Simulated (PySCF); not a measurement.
CHAlClNO2, singlet, at a GFN2-xTB geometry (such geometries of metal compounds can be far from the true shape). Base run: DF-PBE/pcseg-0 run with PySCF.

Input for PySCF:
```python
from pyscf import gto, scf, dft

mol = gto.M(
    atom='''
Al   -0.09409286    0.34055471   -0.63625880
Cl    1.80368623    0.05666303   -1.25189689
N    -0.56981426   -0.29855112    0.96867905
C    -0.83228721   -0.74346113    2.04267380
O    -1.09554809   -1.17158035    3.08287231
O    -1.21235056    1.12493823   -1.53382987
H    -1.99384651    1.53327881   -1.87552416
''',
    basis='pcseg-0',
    verbose=4,
    max_memory=1800,
)

mf = dft.RKS(mol)
mf.xc = 'pbe'
mf = mf.density_fit(auxbasis='def2-universal-jkfit')
mf.kernel()
```

The job was repeated with other settings on one machine. Differences are taken from the largest basis of the pcseg family in the series, which isn't the basis-set limit (pcseg-2: -7.179 eV). The cheapest run took about 11 core-seconds (a rough figure).

```tsv
setting	basis functions	cost, times the cheapest (rough)
pcseg-0	64	1
pcseg-1	97	2
pcseg-2	202	4
```

Which is the cheapest setting that keeps the HOMO energy within 0.05 eV of the reference?

pcseg-1, at about 2 times the cheapest cost and 40 % of the reference's; it differs by 0.027 eV.
```
setting  difference in HOMO energy (eV)
-------  ------------------------------
pcseg-0                           0.099
pcseg-1                           0.027
pcseg-2                       reference
```

Times come from a shared machine, hold the start-up and are rough.
